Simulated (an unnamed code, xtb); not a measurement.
PBE against PBE0 for [SiF5]−, multiplicity 1. Each level is taken at its own relaxed geometries (xtb for GFN2-xTB; the unnamed code for the rest; where no basis is named, def2-TZVPD; DFT functionals carry a dispersion term only where D3 is named).

The structure compared is the lowest at PBE0 among those that both levels reach and that pass the checks made (modes over 15 cm⁻¹, clear bonding, no singlet with degenerate open orbitals and, where defined, T1 under 0.022 for singlets or 0.03 for open shells and <S²> within 0.1 of the pure value). Its geometry at PBE0:

```xyz
6

Si     0.0000     0.0000     0.0000
F      0.0000     0.0000     1.6689
F      0.0000     0.0000    -1.6689
F      1.6276     0.0000     0.0000
F     -0.8139     1.4096     0.0000
F     -0.8139    -1.4096     0.0000
```
Charge -1, spin multiplicity 1.

```json
[
 {"quantity": "C4v saddle (square pyramidal; mode on F atoms) above the D3h minimum (kcal/mol)", "GFN2-xTB": "1.0", "PBE": "2.9", "PBE0": "3.1", "PBE − PBE0": "-0.3"},
 {"quantity": "mean F–Si bond (Å)", "GFN2-xTB": "1.638", "PBE": "1.666", "PBE0": "1.644", "PBE − PBE0": "+0.022"},
 {"quantity": "highest mode (cm⁻¹)", "GFN2-xTB": "817", "PBE": "830", "PBE0": "879", "PBE − PBE0": "-49"},
 {"quantity": "harmonic zero-point energy (kcal/mol)", "GFN2-xTB": "7.92", "PBE": "8.46", "PBE0": "8.94", "PBE − PBE0": "-0.48"}
]
```

Energy differences are electronic, without zero-point terms. The ab initio and DFT runs are restricted. Only some starts were tried; other isomers or loose complexes may lie lower. Modes are matched by rank, not by symmetry. 

PBE0 is itself an approximate functional, so these are differences between two approximations. Differences are taken before rounding.
Bonds are judged by distance (1.2 times the sum of covalent radii, 1.32 for bridging hydrogen, 1.5 where pieces are held stiffly; atoms across a flat four-ring of two O, N, S or halogen bridges, and doubly bridged s-block atoms, are not joined).
